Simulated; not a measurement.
All-electron atom: Re32+ in [Kr] 4d5 4f2 (not the ground configuration). Method: Dirac Kohn-Sham, BLYP, spin-unpolarised, spherical densities, finite nucleus; open shells fill j = l - 1/2 first; Fermi nuclear charge, rms radius 5.3698 fm; computed with a radial shooting solver on a logarithmic mesh with Libxc functionals.

Unscreened Slater integrals over Kohn-Sham orbitals (eV). Large and small components are both included. Empty in this configuration: 4f7/2.

integral,value
"F0(4f5/2,4f5/2)",60.572
"F2(4f5/2,4f5/2)",32.312
"F4(4f5/2,4f5/2)",21.150
"F0(4f5/2,4d5/2)",57.923
"F2(4f5/2,4d5/2)",28.974
"F4(4f5/2,4d5/2)",18.853
"G1(4f5/2,4d5/2)",29.918
"G3(4f5/2,4d5/2)",20.586
"G5(4f5/2,4d5/2)",15.113
"F0(4f5/2,4d3/2)",58.432
"F2(4f5/2,4d3/2)",29.332
"G1(4f5/2,4d3/2)",30.832
"G3(4f5/2,4d3/2)",21.109
"F0(4f5/2,4p3/2)",57.861
"F2(4f5/2,4p3/2)",29.235
"G2(4f5/2,4p3/2)",23.175
"G4(4f5/2,4p3/2)",17.012
"F0(4f5/2,4f7/2)",60.362
"F2(4f5/2,4f7/2)",32.234
"F4(4f5/2,4f7/2)",21.107
"G2(4f5/2,4f7/2)",32.034
"G4(4f5/2,4f7/2)",20.982
"G6(4f5/2,4f7/2)",15.378
"F0(4d5/2,4d5/2)",56.528
"F2(4d5/2,4d5/2)",28.875
"F4(4d5/2,4d5/2)",19.642
"F0(4d5/2,4d3/2)",56.976
"F2(4d5/2,4d3/2)",29.059
"G2(4d5/2,4d3/2)",28.930
"G4(4d5/2,4d3/2)",19.683
"F0(4d5/2,4p3/2)",56.419
"F2(4d5/2,4p3/2)",28.969
"G1(4d5/2,4p3/2)",35.943
"G3(4d5/2,4p3/2)",23.036
"F0(4d5/2,4f7/2)",57.744
"F2(4d5/2,4f7/2)",28.977
"F4(4d5/2,4f7/2)",18.885
"G1(4d5/2,4f7/2)",30.106
"G3(4d5/2,4f7/2)",20.711
"G5(4d5/2,4f7/2)",15.205
"F0(4d3/2,4d3/2)",57.441
"F2(4d3/2,4d3/2)",29.272
"F0(4d3/2,4p3/2)",56.857
"F2(4d3/2,4p3/2)",29.120
"G1(4d3/2,4p3/2)",35.804
"G3(4d3/2,4p3/2)",23.001
"F0(4d3/2,4f7/2)",58.247
"F2(4d3/2,4f7/2)",29.328
"G3(4d3/2,4f7/2)",21.094
"G5(4d3/2,4f7/2)",15.452
"F0(4p3/2,4p3/2)",56.457
"F2(4p3/2,4p3/2)",29.457
"F0(4p3/2,4f7/2)",57.686
"F2(4p3/2,4f7/2)",29.244
"G2(4p3/2,4f7/2)",23.308
"G4(4p3/2,4f7/2)",17.102
"F0(4f7/2,4f7/2)",60.154
"F2(4f7/2,4f7/2)",32.160
"F4(4f7/2,4f7/2)",21.068
"F6(4f7/2,4f7/2)",15.442

The run behind this took 0.16 s (wall time) on one thread of Arm Neoverse N1. The host was shared with other jobs, which can slow a run.
